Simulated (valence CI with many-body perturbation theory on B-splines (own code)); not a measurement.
Results of a calculation; reference values are marked as such.
## Sg35+: what the settings do

Method: configuration interaction combined with many-body perturbation theory (CI+MBPT): three valence electrons over a frozen Dirac-Fock core [Xe] 4f14, radial functions for each j: 6 s, 6 p, 5 d, 5 f, 1 g, with the one-electron correlation potential Σ1 (screened to all orders), the two-electron term Σ2, the three-electron term Σ3, Breit, model QED; selected single and double excitations, second order for the rest, scaled by the run's own slope (own B-spline code, finite nucleus).

The last digits are not significant, and no measured levels were compared; by estimate large intervals hold to a few tenths of a per cent, small ones and those within an open d or f shell to about a per cent. Only levels of the ground parity were solved; by the run's estimate the other parity begins above the list, which can be wrong where configurations are misplaced.

The reference run has the lowest level (5d3/2^3) J=3/2 and an ionisation energy of 1182.86 eV. Its largest variational space holds 2257 state functions.

Levels are named by their leading jj configuration (3d3/2^4 stands for four electrons in 3d with j = 3/2), which in mixed levels can hold well under half, so a name can repeat and another be missing. Letters in brackets count levels of one name in rising energy.

Changed runs:
A. scale of Σ1 1 → 0; scale of Σ2 1 → 0; three-electron term on → off
B. Breit term on → off
C. natural orbitals for correlation on → off
D. correlating orbitals by l 3 3 3 3 1 → 2 2 1 1 0; natural orbitals for correlation on → off (bad on purpose)

Excitation energies of the reference run in cm⁻¹, and shifts in cm⁻¹:

| Level | Reference | A | B | C | D |
| --- | --- | --- | --- | --- | --- |
| (5d3/2^2 5d5/2) J=5/2 [a] | 209575 | -2476 | +3267 | -145 | -521 |
| (5d3/2^2 5d5/2) J=3/2 | 222162 | -2209 | +3166 | -96 | -106 |
| (5d3/2^2 5d5/2) J=1/2 | 235338 | -1974 | +3222 | -42 | +218 |
| (5d3/2^2 5d5/2) J=7/2 | 235370 | -929 | +3518 | -41 | +188 |
| (5d3/2^2 5d5/2) J=9/2 | 235411 | -379 | +3614 | -36 | +336 |
| (5d3/2^2 5d5/2) J=5/2 [b] | 290442 | -239 | +3259 | +162 | +974 |
| (5d3/2 5d5/2^2) J=7/2 [a] | 440605 | -4849 | +6541 | -147 | -408 |
| (5d3/2 5d5/2^2) J=9/2 | 453449 | -3922 | +6781 | -119 | -88 |
| (5d3/2 5d5/2^2) J=3/2 [a] | 462383 | -5240 | +6362 | -39 | -31 |
| (5d3/2 5d5/2^2) J=1/2 | 469416 | -5154 | +6421 | -9.3 | +385 |
| (5d3/2 5d5/2^2) J=5/2 [a] | 470599 | -3339 | +6392 | -51 | +161 |
| (5d3/2 5d5/2^2) J=11/2 | 476162 | -2088 | +6965 | -29 | +632 |
| Ionisation energy (eV) | 1182.86 | -3.86 | +0.98 | -0.039 | -0.12 |

Timing: 5 timed runs behind this took 44 to 54 s of wall time each (median 54 s), on one thread of Arm Neoverse V1. The hosts were shared, so the times are rough.
